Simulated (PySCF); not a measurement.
K, charge +1, singlet.

The PySCF input:
```python
from pyscf import gto, scf, dft

mol = gto.M(
    atom='''
K     0.00000000    0.00000000    0.00000000
''',
    basis='def2-tzvp',
    charge=1,
    verbose=4,
)

mf = dft.RKS(mol)
mf.xc = 'pbe0'
mf.kernel()
```

Problem. What does this run give for the HOMO-LUMO gap, HOMO energy?

Solution. 
- HOMO-LUMO gap = 21.46 eV
- HOMO energy = -26.92 eV
